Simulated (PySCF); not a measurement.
Compound: C7H10O2Si.
InChI=1S/C7H10O2Si/c1-8-10-9-7-5-3-2-4-6-7/h2-6H,10H2,1H3

Torsions of this conformer, `[CH3:1][O:2][SiH2:3][O:4][c:5]1[cH:6][cH:7][cH:8][cH:9][cH:10]1`: C1–O2–Si3–O4 -59°, O2–Si3–O4–C5 172°, Si3–O4–C5–C6 -167°.

The closed-shell ground state was solved at several levels (PySCF, density fitting, gas phase, non-relativistic). One conformer (not necessarily the lowest) at the PBE0-D3(BJ)/def2-SVP geometry, without solvent, vibrations or thermal averaging.

```csv
level,basis functions,total energy (Eh),HOMO (eV),LUMO (eV),gap (eV),dipole (D)
HF/pcSseg-1,227,-709.5430,-8.69,3.29,11.98,1.33
PBE0/pcSseg-1,227,-712.0966,-6.69,-0.31,6.38,1.15
```

(1) What might CAM-B3LYP/def2-SVPD (290 basis functions) give for the same quantities?

(2) Over all these levels, which gives the widest orbital gap and which the narrowest?

(3) How far do the dipole and the HOMO energy spread over the levels?

Answers

(1) Total energy -712.1920 Eh, HOMO -7.89 eV, LUMO 0.70 eV, gap 8.59 eV, dipole 1.06 D.

(2) HF/pcSseg-1 (Hartree–Fock, all exact exchange) has the widest, 11.98 eV, and PBE0/pcSseg-1 (global hybrid, 25 % exact exchange) the narrowest, 6.38 eV. The two share the basis. From the narrowest to the widest the HOMO moves by -2.00 eV and the LUMO by +3.60 eV. The HOMO need not be the same orbital at Hartree–Fock and at DFT levels.

(3) The dipole runs from 1.06 to 1.33 D (mean 1.18 D) and the HOMO from -8.69 to -6.69 eV.

Wall-clock times with 20 atoms in the input: HF/pcSseg-1 NMR shielding, 17 s; PBE0/pcSseg-1 NMR shielding, 37 s; TDDFT CAM-B3LYP/def2-SVPD, 4.4 min. They ran on one thread of Intel Xeon 6975P-C. The times give a sense of scale, and aren't a controlled comparison. The hosts were shared with other jobs.
